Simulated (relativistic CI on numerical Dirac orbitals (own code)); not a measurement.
# Sensitivity of the levels of Fr⁴⁴⁺ to α and to the nuclear radius

Method of calculation: Dirac-Coulomb-Breit CI, separate exchange-only KLI orbitals for each configuration, derivatives by finite differences, unscaled Slater integrals, QED left out (own radial code, finite nucleus).

Configurations in the expansion (outside the closed core [Ar] 3d10): 4s2.4p6.4d7, 4s2.4p6.4d6.4f, 4s2.4p5.4d8, 4s2.4p4.4d9, 4s.4p6.4d8, 4p6.4d9, 4s.4p5.4d9, 4s2.4p6.4d6.5s. Levels of other configurations are missing.

With x = (α/α₀)² − 1 an excitation energy changes as ω = ω₀ + qx; K = 2q/ω₀ is the relative enhancement. Terms are leading LS components, so labels can repeat. The field-shift factor is F = δν/δ⟨r²⟩ for the transition from the lowest level.

Lowest level 4s2.4p6.4d7 4F_9/2.

| Level | ω₀ (cm⁻¹) | q (cm⁻¹) | K | F (GHz/fm²) |
| --- | --- | --- | --- | --- |
| 4s2.4p6.4d7 2P_3/2 | 45965 | 2214 | 0.0963 | -1.72 |
| 4s2.4p6.4d7 2D_5/2 | 75682 | 8388 | 0.222 | 0.425 |
| 4s2.4p6.4d7 4F_7/2 | 318219 | 343400 | 2.16 | 19.1 |
| 4s2.4p6.4d7 4F_9/2 | 348993 | 338300 | 1.94 | 19.2 |
| 4s2.4p6.4d7 4P_3/2 | 355252 | 344900 | 1.94 | 19.1 |
| 4s2.4p6.4d7 4P_5/2 | 365131 | 347700 | 1.9 | 19.4 |
| 4s2.4p6.4d7 2P_1/2 | 369178 | 343700 | 1.86 | 17.3 |
| 4s2.4p6.4d7 2H_11/2 | 386316 | 338700 | 1.75 | 20.1 |
| 4s2.4p6.4d7 2F_7/2 | 409451 | 346100 | 1.69 | 19.3 |
| 4s2.4p6.4d7 2F_5/2 | 423943 | 338200 | 1.6 | 19.2 |
| 4s2.4p6.4d7 2D_3/2 | 494675 | 345600 | 1.4 | 20.5 |
| 4s2.4p6.4d7 4F_5/2 | 666390 | 682800 | 2.05 | 37.6 |
| 4s2.4p6.4d7 4P_3/2 | 681331 | 686400 | 2.01 | 37 |

At this charge energies of transitions that change n are usually good to better than 1 %, and those within a shell (Δn = 0) to a few per cent.
